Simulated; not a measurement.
The tantalum ion Ta2+, configuration [Xe] 4f14 5d3. Method: Dirac Kohn-Sham, PBE, spin-unpolarised, spherical densities, point nucleus; open shells are shared between the two j in proportion to 2j + 1; computed with a radial shooting solver on a logarithmic mesh with Libxc functionals.

Normalised radial functions P(r) = r R(r) (large component), r in bohr:

```
   r/bohr * 5s1/2, o 4f7/2 (the largest magnitude, 1.25, reaches the edge; | marks zero, & curves that meet)
 0.001429                             o *
 0.001921                             o *
 0.002583                             o  *
 0.003445                             o  *
 0.004632                             o   *
 0.006178                             o   *
 0.008306                             o   *
  0.01108                             o   *
   0.0149                             o  *
  0.02003                             o*
  0.02671                           * o
  0.03591                         *   o
   0.0479                       *     o
  0.06439                        *    |o
  0.08589                            *| o
   0.1155                             |    o*
   0.1552                             |        &
   0.2071                             |   *          o
   0.2784                      *      |                     o
   0.3713                *            |                         o
   0.4992                        *    |                          o
   0.6658                             |           *          o
   0.8952                             |                o      *
    1.204                             |         o           *
    1.605                             |    o       *
    2.158                             | o  *
    2.879                             |&
     3.87                             &
    5.162                             &
     6.94                             &
```

5s1/2: eigenvalue -88.371 eV, 4 radial nodes at r = 0.0223, 0.0888, 0.231, 0.543 bohr, <r> = 1.10 bohr, 90 % of the charge inside 1.59 bohr. 4f7/2: eigenvalue -39.305 eV, 0 radial nodes, <r> = 0.645 bohr, 90 % of the charge inside 1.08 bohr.

Cost: the run behind this took 0.26 s (wall time) on one thread (processor not recorded).
